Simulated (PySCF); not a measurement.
Work out the structure from these simulated measurements.

Elements present: C, H and O. Monoisotopic mass: 128.0837 u.

| Property | Result |
| --- | --- |
| UV, first state | lowest singlet excitation: 5.79 eV (214 nm, f = 0.001) [TDDFT B3LYP/def2-SVPD] |
| Dipole | 1.85 D [B3LYP/def2-SVPD] |
| UV, strongest line | among the 10 lowest singlet transitions: S6 at 6.91 eV (179 nm, f = 0.198) [TDDFT B3LYP/def2-SVPD] |
| Rotational structure | rotational constants A, B, C: 2.614, 0.948, 0.813 GHz [PBE0-D3(BJ)/def2-SVP] |
| Valence photoelectron | vertical ionisation energy: 8.83 eV [ΔSCF B3LYP/def2-SVPD] |
| Triplet | lowest triplet excitation (Tamm–Dancoff): 4.31 eV [TDA B3LYP/def2-SVPD] |
| NMR, other nuclei | isotropic shieldings of nuclei other than C and H, by class: -82 (1 O), 123 (1 O) ppm [GIAO KT2/pcSseg-1] |
| 13C NMR | chemical shifts (computed TMS as zero) by class: 161.8 (1 C), 130.2 (1 C), 113.7 (1 C), 65.9 (1 C), 20.4 (1 C), 15.5 (1 C), 13.5 (1 C) ppm [GIAO KT2/pcSseg-1] |

The electronic properties come from PySCF, for the isolated species, density fitting. Levels stand in brackets. Isolated species at its PBE0-D3(BJ)/def2-SVP geometry (one conformer only). NMR classes are plain means over equivalent atoms (diastereotopic ones count apart unless rotation or inversion swaps them), as if these changed places fast.

Problem. Which formula fits the mass and the elements?

Solution. C7H12O2 (calculated 128.0837). No other formula that holds each of these elements comes within 0.0003 u with a fitting electron parity and a possible valence count.

Problem. Give a SMILES that accounts for the data.

Solution. Numbering: `[CH3:1]/[CH:2]=[C:3](\[CH3:4])[CH2:5][O:6][C:7]([CH3:8])=[O:9]`. Its formula, C7H12O2, gives 2 degrees of unsaturation: 0 rings and 2 π bonds in the structure found. 7 carbons fall into 7 classes; from least to most shielded: ester carbonyl carbon [C7] (161.8 ppm), fully substituted alkene carbon [C3] (130.2 ppm), alkene CH carbon [C2] (113.7 ppm), sp3 carbon bound to oxygen [C5] (65.9 ppm), methyl carbon next to a carbonyl [C8] (20.4 ppm), allylic carbon [C1] (15.5 ppm), allylic carbon [C4] (13.5 ppm). The other shieldings belong to: -82 ppm, ester carbonyl oxygen [O9]; 123 ppm, ester single-bonded oxygen [O6]. The first electron is taken from the HOMO, whose largest Löwdin shares are 0.33 on the alkene CH carbon, 0.32 on the fully substituted alkene carbon, 0.07 on an allylic carbon and 0.06 on an allylic carbon. The optimised geometry has point group C1 and is an asymmetric top. Structure: `C(OC/C(=C/C)C)(C)=O`. Computed isomers that give other values at the same levels: `C=C(C)C(=O)OC(C)C` (rotational constant A: 2.976 GHz; this holds for the one conformer computed); `CC(C)[C@H](C)C(=O)C=O` (rotational constant A: 2.381 GHz; this holds for the one conformer computed); `CC/C(C)=C(\C)OC=O` (rotational constant A: 2.977 GHz; this holds for the one conformer computed). The assignments are read from this structure; whether some other isomer fits the data as well wasn't checked.

The values belong to the conformer `[CH3:1]/[CH:2]=[C:3](\[CH3:4])[CH2:5][O:6][C:7]([CH3:8])=[O:9]`: C2–C3–C5–O6 8°, C3–C5–O6–C7 92°, C5–O6–C7–C8 -176°.

Wall time of the runs with 21 atoms in the input: KT2/pcSseg-1 NMR shielding, 89 s; PBE0-D3(BJ)/def2-SVP geometry optimisation (4 runs), 2.7 to 9 min each; TDDFT B3LYP/def2-SVPD, 10 min. They ran on one thread of Intel Xeon Platinum 8581C (where recorded). This isn't a like-for-like benchmark. Some hosts were shared with other jobs, which can slow a run.
